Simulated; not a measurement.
All-electron atom: Pa3+ in [Rn] 6d1 7p1 (not the ground configuration). All-electron calculation, Dirac Kohn-Sham, PBE, spin-unpolarised, spherical densities, finite nucleus; open shells fill j = l - 1/2 first; Fermi nuclear charge, rms radius 5.6995 fm. Program: a radial shooting solver on a logarithmic mesh with Libxc functionals.

Normalised radial functions P(r) = r R(r) (large component), r in bohr:

```
   r/bohr * 5d5/2, o 6p1/2 (the largest magnitude, 1.22, reaches the edge; | marks zero, & curves that meet)
0.0008945                             &
 0.001041                             &
 0.001222                             &
 0.001434                             &
 0.001683                             &
 0.001975                             &
 0.002318                             *o
 0.002698                             *o
 0.003166                             *o
 0.003716                             *o
  0.00436                             *o
 0.005117                             *o
 0.006005                             *o
 0.006991                             * o
 0.008203                             * o
 0.009627                             * o
   0.0113                             *  o
  0.01326                             *  o
  0.01556                             |* o
  0.01826                             |*  o
  0.02125                             |*  o
  0.02494                             | * o
  0.02927                             |  *o
  0.03435                             |  &
  0.04031                             | o  *
   0.0473                             |o    *
  0.05507                             o      *
  0.06462                           o |        *
  0.07583                         o   |         *
  0.08899                        o    |         *
   0.1044                        o    |         *
   0.1226                         o   |      *
   0.1427                           o |   *
   0.1674                            *|o
   0.1965                      *      |    o
   0.2306                 *           |      o
   0.2706              *              |      o
   0.3175               *             |    o
   0.3696                    *        o
   0.4338                       o    *|
   0.5091                   o         |        *
   0.5974                  o          |                 *
    0.701                     o       |                        *
   0.8227                            o|                          *
   0.9654                             |       o                *
    1.124                             |              o     *
    1.319                             |              *    o
    1.548                             |        *           o
    1.816                             |    *            o
    2.131                             | *           o
    2.501                             |*       o
    2.912                             *    o
    3.417                             * o
     4.01                             *o
    4.706                             &
    5.522                             &
     6.48                             &
    7.544                             &
    8.853                             &
    10.39                             &
    12.19                             &
```

5d5/2: eigenvalue -124.13 eV, 2 radial nodes at r = 0.161, 0.441 bohr, <r> = 0.911 bohr, 90 % of the charge inside 1.32 bohr. 6p1/2: eigenvalue -58.393 eV, 4 radial nodes at r = 0.0533, 0.158, 0.367, 0.835 bohr, <r> = 1.62 bohr, 90 % of the charge inside 2.30 bohr.

The run behind this needed 0.21 s of wall time on one thread (processor not recorded).
